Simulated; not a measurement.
Reactions of `[InH2][CH]1C[SiH2]1`.

Computed with an electronic-structure code on PBE0-D4/def2-TZVP structures; ΔE is electronic, products minus reactants. CCSD(T)/CBS adds triple-zeta CCSD(T) − MP2 to the extrapolated MP2 energy (def2 sets, frozen cores). This one scheme is used for every species, atoms too. No spin–orbit coupling; open shells (•) take unrestricted orbitals. Spin–orbit coupling would lower the free atoms: a little for C, Si; strongly for In. Elements past krypton have def2 core potentials. For In outer-core shells are correlated without core-valence functions, so the limit isn't a true one: a few kJ/mol of doubt a bond, and 10 to 20 or more in all where bonds break to atoms. Each species was taken in one conformer, which may not be the lowest.

```
                                                                 reaction  CCSD/CBS(def2) (kJ/mol)  CCSD(T)/CBS(def2) (kJ/mol)
         `[InH2][CH]1C[SiH2]1` + `N=C=O` → `O=C=[N][InH2]` + `C1C[SiH2]1`                      -84                         -80
          `[InH2][CH]1C[SiH2]1` + `CCF` → `C[CH](F)[InH2]` + `C1C[SiH2]1`                       49                          51
              `[InH2][CH]1C[SiH2]1` + CH₃OH → `C[O][InH2]` + `C1C[SiH2]1`                      -36                         -35
                          `[InH2][CH]1C[SiH2]1` → 2 C• + 7 H• + In• + Si•                     3420                        3469
                     `[InH2][CH]1C[SiH2]1` + H₂ → `C1C[SiH2]1` + `[InH3]`                      -17                          -9
     `[InH2][CH]1C[SiH2]1` + `N=C(O)O` → `N=C(O)[O][InH2]` + `C1C[SiH2]1`                      -62                         -60
`[InH2][CH]1C[SiH2]1` + `CC(C)(C)N` → `CC(C)(C)[NH][InH2]` + `C1C[SiH2]1`                      -23                         -24
               `[InH2][CH]1C[SiH2]1` + CH₃NH₂ → `CNC1C[SiH2]1` + `[InH3]`                       68                          70
```

Largest T1 diagnostic: 0.018, for `N=C=O`.

Wall times of runs on species here (2 to 18 atoms): PBE0-D4/def2-TZVP relaxation (16 runs), 0.15 to 98 s each on 2 to 4 threads, plus one NVIDIA H100 GPU for 2 of the runs; PBE0-D4/def2-TZVP vibrational analysis (14 runs), 0.15 s to 5.1 min each on 2 to 4 threads, plus one NVIDIA H100 GPU for one of the runs. They ran on various AMD EPYC, Arm Neoverse and Intel Xeon processors (where recorded). Some hosts and some GPUs were shared, and the program was a development build.
